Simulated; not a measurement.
Reactions of `[CH3][GeH2][CH2]N`.

Isolated molecules relaxed with PBE0-D4/def2-TZVP; ΔE leaves out vibrations. CBS: MP2 limit from def2 TZ/QZ plus the TZ coupled-cluster correction, frozen cores. This one scheme is used for every species, atoms too. Functionals use def2-TZVPP. B3LYP here is the variant with VWN-RPA as its local correlation; programs differ in this. Open shells (•) are unrestricted, without spin–orbit coupling. Spin–orbit coupling would lower the free atoms: a little for C; clearly for Ge. Elements past krypton have def2 core potentials. Bonds to Ge, In are less sure, by a few kJ/mol each and by 10 to 20 or more in all where they break to atoms, as the def2 sets lack core-valence functions. Scalar relativity is left out up to krypton. One conformer a species, not always the lowest.

```tsv
reaction	B3LYP-D4 (kJ/mol)	ωB97X-V (kJ/mol)
`[CH3][GeH2][CH2]N` + H₂O → `N[CH2][GeH2][OH]` + CH₄	-51	-50
`[CH3][GeH2][CH2]N` + `[OH][InH2]` → `NC[O][InH2]` + `[CH3][GeH3]`	25	27
`[CH3][GeH2][CH2]N` + `[F][Al]([SiH3])[SH]` → `C[S][Al]([F])[SiH3]` + `N[CH2][GeH3]`	47	49
`[CH3][GeH2][CH2]N` → 2 C• + Ge• + 9 H• + N•	4442	4457
`[CH3][GeH2][CH2]N` + H₂ → `N[CH2][GeH3]` + CH₄	-43	-41
`[CH3][GeH2][CH2]N` + SiH₄ → `N[CH2][GeH2][SiH3]` + CH₄	-42	-36
`[CH3][GeH2][CH2]N` + NH₃ → `N[CH2][GeH2][NH2]` + CH₄	-21	-20
`[CH3][GeH2][CH2]N` → `[CH2]` (triplet) + `N[CH2][GeH3]`	456	474
`[CH3][GeH2][CH2]N` + `N[SiH3]` → `CN[SiH3]` + `N[CH2][GeH3]`	64	65
`[CH3][GeH2][CH2]N` + H₂ → `[CH3][GeH2][CH3]` + NH₃	-114	-113
```

(1) Give the CCSD(T)/CBS values in the same order. (Best estimate.)

Largest T1 diagnostic: 0.017, for `[OH][InH2]`.

Answers

(1) Computed: -42, 35, 52, 4449, -37, -36, -17, 466, 72, -116 kJ/mol.

Wall times of runs on species here (2 to 13 atoms): PBE0-D4/def2-TZVPP single point (19 runs), 0.05 to 5.5 s each on 2 to 4 threads; CCSD(T)/def2-TZVPP single point (19 runs), 0.1 s to 5 min each on 2 to 4 threads, plus one NVIDIA H100 GPU for one of the runs. They ran on various AMD EPYC, Arm Neoverse and Intel Xeon processors (where recorded). Some hosts and some GPUs were shared with other jobs. The program was a development build.
